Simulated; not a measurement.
Results of a calculation; reference values are marked as such.
Pa XI, configuration [Hg] 6p1. Level of theory: Dirac Kohn-Sham, PBE, spin-unpolarised, spherical densities, finite nucleus; open shells fill j = l - 1/2 first; Fermi nuclear charge, rms radius 5.6995 fm (a radial shooting solver on a logarithmic mesh with Libxc functionals).

Unscreened Slater integrals over Kohn-Sham orbitals (hartree). Large and small components are both included. Empty in this configuration: 6p3/2.

F0(6p1/2,6p1/2): 0.61153
F0(6p1/2,6s1/2): 0.63135
G1(6p1/2,6s1/2): 0.43803
F0(6p1/2,5d5/2): 0.71676
G3(6p1/2,5d5/2): 0.10214
F0(6p1/2,5d3/2): 0.72081
G1(6p1/2,5d3/2): 0.10205
F0(6p1/2,6p3/2): 0.58426
G2(6p1/2,6p3/2): 0.30686
F0(6s1/2,6s1/2): 0.65418
F0(6s1/2,5d5/2): 0.75524
G2(6s1/2,5d5/2): 0.14264
F0(6s1/2,5d3/2): 0.75993
G2(6s1/2,5d3/2): 0.13028
F0(6s1/2,6p3/2): 0.60032
G1(6s1/2,6p3/2): 0.37079
F0(5d5/2,5d5/2): 1.0043
F2(5d5/2,5d5/2): 0.53528
F4(5d5/2,5d5/2): 0.36580
F0(5d5/2,5d3/2): 1.0181
F2(5d5/2,5d3/2): 0.54179
G2(5d5/2,5d3/2): 0.54027
G4(5d5/2,5d3/2): 0.36928
F0(5d5/2,6p3/2): 0.66934
F2(5d5/2,6p3/2): 0.24790
G1(5d5/2,6p3/2): 0.073675
G3(5d5/2,6p3/2): 0.073485
F0(5d3/2,5d3/2): 1.0327
F2(5d3/2,5d3/2): 0.54976
F0(5d3/2,6p3/2): 0.67277
F2(5d3/2,6p3/2): 0.24258
G1(5d3/2,6p3/2): 0.068341
G3(5d3/2,6p3/2): 0.069354
F0(6p3/2,6p3/2): 0.56188
F2(6p3/2,6p3/2): 0.31008

Cost: the calculation behind this took 0.18 s on one thread (processor not recorded).
